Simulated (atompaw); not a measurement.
PBE PAW (atompaw) dataset for rhenium, non-relativistic all-electron reference.

```
Element                 : rhenium (Re)
Generator               : atompaw 4.2.0.5
Type                    : PAW
Functional              : PBE
Relativity              : non-relativistic
Frozen core             : [Kr] 4d10 4f14
Valence charge          : 15
Reference configuration : 5s2 5p6 5d5 6s1 6p0 (charge +1)
Partial waves           : 5s (bound): rc 1.50 bohr; 6s (bound): rc 2.20 bohr; 5p (bound): rc 1.80 bohr; 6p (bound, empty): rc 1.75 bohr; 5d (bound): rc 2.20 bohr; 5d channel at 1.8 Ry: rc 2.20 bohr; 5f channel at 0.35 Ry: rc 2.20 bohr; 5f channel at 2.9 Ry: rc 2.05 bohr
Local potential         : bessel scheme, radius 1.85 bohr
Core correction         : smooth core density matched at 1.45 bohr
Augmentation charge     : gaussian compensation charge, radius 2.20 bohr; PAW radius 2.20 bohr; waves and projectors: custom rrkj vanderbiltortho
```

All-electron outer shells of the reference configuration (PBE, non-relativistic, ld1.x):

| shell | level (eV) | outermost node (bohr) | outermost maximum (bohr) |
| --- | --- | --- | --- |
| 5s | -77.00 | 0.57 | 1.03 |
| 4f | -59.36 | – | 0.41 |
| 5p | -51.52 | 0.58 | 1.10 |
| 5d | -14.01 | 0.62 | 1.39 |
| 6s | -11.01 | 1.36 | 2.74 |
| 6p | -6.79 | 1.53 | 3.35 |

Problem. Estimate the cutoffs (Ry, on a coarse ladder) from which the occupation-weighted sum of valence levels, in a spherical-Bessel basis at the reference potential, stays within 10 and 1 mRy of its value at 400 Ry.

Solution. 30 Ry and 50 Ry.

Problem. What does a ghost test show?

Solution. No extra level below or beside the all-electron valence levels (s, p, d, f tested).

Problem. Is the overlap operator S = 1 + Σ q|β⟩⟨β| positive definite (Bessel basis up to 400 Ry)?

Solution. Yes: its lowest eigenvalue is 0.06 (s channel).

Cost: the atompaw run behind this needed 1.8 s of wall time on one thread (processor not recorded).
